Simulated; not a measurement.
Species: the neptunium ion Np12+. Configuration: [Kr] 4d10 4f14 5s2 5p5 5d10 6s2 6p2 (not the ground configuration). Calculated with a radial shooting solver on a logarithmic mesh with Libxc functionals: scalar-relativistic Kohn-Sham, r2SCAN, spin-polarised, spherical densities, finite nucleus; open shells are filled with parallel spins first (spin-orbit coupling, left out, can overturn this in heavy ions); meta-GGA in the generalised Kohn-Sham scheme; Fermi nuclear charge, rms radius 5.7436 fm.

Unscreened Slater integrals over Kohn-Sham orbitals (cm^-1). They are taken over the spin-up orbitals.

integral,value
"F0(6p,6p)",138610
"F2(6p,6p)",76483
"F0(6p,6s)",145910
"G1(6p,6s)",94617
"F0(6p,5d)",164050
"F2(6p,5d)",62503
"G1(6p,5d)",18634
"G3(6p,5d)",18638
"F0(6p,5p)",168000
"F2(6p,5p)",56599
"G0(6p,5p)",10531
"G2(6p,5p)",14748
"F0(6s,6s)",155380
"F0(6s,5d)",179510
"G2(6s,5d)",31374
"F0(6s,5p)",184440
"G1(6s,5p)",18170
"F0(5d,5d)",239420
"F2(5d,5d)",127540
"F4(5d,5d)",87425
"F0(5d,5p)",254080
"F2(5d,5p)",133940
"G1(5d,5p)",167620
"G3(5d,5p)",106220
"F0(5p,5p)",272750
"F2(5p,5p)",147550

Derived for the open shells (J is the average intra-shell exchange parameter used in DFT+U). 5p: J = F2/5 = 29510 cm^-1. 6p: J = F2/5 = 15300 cm^-1.

The run behind this needed 0.29 s on one thread (processor not recorded).
